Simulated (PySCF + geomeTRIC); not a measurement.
Species: HSe, SMILES `[SeH-]` (charge -1, multiplicity 1).

Give a relaxed geometry from PySCF + geomeTRIC with B3LYP-D3(BJ)/def2-TZVPD.

This is not unique; one that fits is the end point of this relaxation (other conformers can exist; outside a Z-matrix the atoms follow the SMILES, hydrogens last).
Z-matrix (Å, degrees):
```
Se
H 1 1.4783
```
